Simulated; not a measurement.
Coupled-cluster diagnostics for In(NHMe2)Me3 (C₅H₁₆InN).

Geometry of the singlet (PBE-D4/def2-SVP):

Cartesian coordinates in Å:
```
In 0.727 0.849 0.382
N -0.808 -0.685 -0.777
C -2.105 -0.760 -0.097
C -0.181 -1.994 -0.983
H -0.929 -0.221 -1.687
H -2.540 0.255 -0.012
H -1.957 -1.153 0.928
H -2.830 -1.424 -0.623
H -0.834 -2.702 -1.545
H 0.772 -1.868 -1.532
H 0.052 -2.446 0.002
C 0.967 -0.378 2.198
H 1.572 0.167 2.952
H 1.488 -1.333 1.980
H -0.014 -0.607 2.663
C -0.663 2.562 0.420
H -1.125 2.728 -0.575
H -0.123 3.493 0.692
H -1.471 2.413 1.165
C 2.287 0.779 -1.177
H 1.849 0.903 -2.189
H 2.847 -0.178 -1.151
H 3.019 1.600 -1.033
```

In the def2 sets In takes a core potential; there is no spin–orbit coupling. Correlated methods freeze 10 core orbitals; core or outer-core shells of In are correlated, in sets that lack core-valence functions.

Task: Estimate the CCSD(T) correlation energy, the shares of MP2 and (T), T1 and the reference's ⟨S²⟩ for: charge 0, singlet, own geometry in def2-SVP; and the rough time on 2 threads of AMD EPYC 7R13 on a shared host and a share (18 GiB) of an NVIDIA H100 80GB HBM3.

Result: 
| state | basis | correlation (eV) | MP2 share (%) | (T) share (%) | T1 | ⟨S²⟩ (pure) | wall time |
| --- | --- | --- | --- | --- | --- | --- | --- |
| charge 0, singlet, own geometry | def2-SVP | -31.363 | 88.5 | 2.9 | 0.009 | 0.00 (0.00) | 2.5 s |
Customary marks for T1 are 0.02 (closed shells), 0.045 (open shells) and about 0.05 (3d metals). T1 stays under 0.02 throughout.
